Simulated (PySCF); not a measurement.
A ladder of Hamiltonians for Md⁸⁷⁺ (mendelevium, charge +87)

Occupied: 1s1/2, 2s1/2, 2p1/2, 2p3/2, 3s1/2, 3p1/2. Hartree-Fock calculated with PySCF 2.14 in an uncontracted even-tempered set (16 s from 17 bohr⁻², ratio 2.7; 14 p from 21 bohr⁻², ratio 2.7), Gaussian nucleus throughout. NR is non-relativistic, sf-X2C the spin-free one-electron X2C Hamiltonian, X2C adds the bare one-electron spin-orbit term, X2C-SNSO screens it by Boettger's factors, DC is four-component Dirac-Coulomb, and the Gaunt and Breit terms are added at first order (total energies over the DC spinors, levels after relaxing the spinors in that mean field). QED terms are absent. Levels marked empty are virtual spinors of this ion; the basis has s and p functions only, so 3d, which can lie below the n = 4 levels, is absent.

```json
{"Hamiltonian": "X2C", "E (hartree)": "-24903.8113", "E − E(DC) (hartree)": "13.1301", "CPU seconds": "0.22"}
{"Hamiltonian": "X2C-SNSO", "E (hartree)": "-24894.9099", "E − E(DC) (hartree)": "22.0315", "CPU seconds": "0.21"}
{"Hamiltonian": "DC", "E (hartree)": "-24916.9414", "E − E(DC) (hartree)": "0.0000", "CPU seconds": "17"}
{"Hamiltonian": "DC+Gaunt", "E (hartree)": "-24871.1741", "E − E(DC) (hartree)": "45.7673", "CPU seconds": "26"}
{"Hamiltonian": "DC+Breit", "E (hartree)": "-24875.0480", "E − E(DC) (hartree)": "41.8934", "CPU seconds": "71"}
```

```
   level (eV)        X2C   X2C-SNSO         DC   DC+Gaunt   DC+Breit
        1s1/2  -155346.1  -155353.7  -155622.7  -154906.6  -154952.5
        2s1/2   -37123.7   -37126.3   -37175.0   -37084.4   -37092.6
        2p1/2   -36424.7   -36287.8   -36338.9   -36188.7   -36200.9
        2p3/2   -29952.6   -29981.8   -30009.6   -29926.5   -29938.7
        3s1/2   -14861.3   -14862.1   -14874.1   -14850.7   -14853.6
        3p1/2   -14615.8   -14579.8   -14593.8   -14554.9   -14559.1
3p3/2 (empty)   -12676.0   -12684.3   -12690.6   -12669.4   -12673.7
4s1/2 (empty)    -7708.1    -7708.4    -7712.7    -7704.0    -7705.3
```

```csv
interval (eV),X2C,X2C-SNSO,DC,DC+Gaunt,DC+Breit
2p3/2 − 2p1/2,6472,6306,6329,6262,6262
```

Weight of the small component: 1s1/2 0.159, 2s1/2 0.0389, 2p1/2 0.0390, 2p3/2 0.0318, 3s1/2 0.0152, 3p1/2 0.0151, 3p3/2 0.0131, 4s1/2 0.00740.

Koopmans' value for the highest occupied level at DC+Breit: 14559.1 eV, against an ionisation energy of 14560 ± 250 eV (theoretical estimate listed by NIST; NIST Atomic Spectra Database, ionization energies); the former lacks relaxation, correlation, QED and recoil.

The whole ladder took 120 s of wall time on 1 thread of Intel(R) Xeon(R) Platinum 8375C CPU @ 2.90GHz (shared host), launched as `OMP_NUM_THREADS=1 python relrun2.py TASK.json OUT` (a driver that calls PySCF for each Hamiltonian).
